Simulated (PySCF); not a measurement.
Cl₂FGaH₂S, neutral, multiplicity 1. Atoms are numbered in the order given.

```xyz
7

Ga     0.2685    -0.2734     0.0000
F     -0.1983    -1.9732     0.0000
Cl     0.9727     0.5182    -1.8764
Cl     0.9727     0.5182     1.8764
S     -2.1582     0.5735     0.0000
H     -2.5393    -0.2799     0.9813
H     -2.5393    -0.2799    -0.9813
```
Charge 0, spin multiplicity 1.

Geometry: B3LYP-D3(BJ)/def2-SVP. A frequency run showed that this geometry is not a minimum. The structure was generated by enumeration; whether it is a known compound was not checked.

Method: TDA-PBE/def2-SVPD (PySCF).

Vertical excitations. The molecule is in vacuum. State labels are in the subgroup Cs.

| state | symmetry | energy (eV) | λ (nm) | f | main pairs |
|---|---|---|---|---|---|
| S1 | A" | 5.49 | 226 | 0.011 | HOMO→LUMO 98 % |
| S2 | A" | 5.65 | 219 | 0.001 | HOMO−1→LUMO 99 % |
| S3 | A' | 5.70 | 217 | 0.000 | HOMO→LUMO+1 97 % |
| S4 | A' | 5.77 | 215 | 0.067 | HOMO−2→LUMO 79 %, HOMO−1→LUMO+1 13 % |
| S5 | A' | 5.80 | 214 | 0.025 | HOMO−3→LUMO 92 % |
| S6 | A' | 5.93 | 209 | 0.045 | HOMO−1→LUMO+1 84 % |
| S7 | A" | 5.93 | 209 | 0.001 | HOMO−2→LUMO+1 98 % |
| S8 | A" | 5.98 | 207 | 0.000 | HOMO−3→LUMO+1 99 % |
| S9 | A" | 6.04 | 205 | 0.000 | HOMO→LUMO+2 99 % |
| S10 | A" | 6.24 | 199 | 0.001 | HOMO−1→LUMO+2 99 % |
| T1 | A" | 5.20 | 239 | 0 | HOMO→LUMO 100 % |
| T2 | A' | 5.36 | 231 | 0 | HOMO−2→LUMO 99 % |
| T3 | A" | 5.38 | 230 | 0 | HOMO−1→LUMO 99 % |
| T4 | A' | 5.46 | 227 | 0 | HOMO−3→LUMO 99 % |
Triplets are in the Tamm–Dancoff approximation.
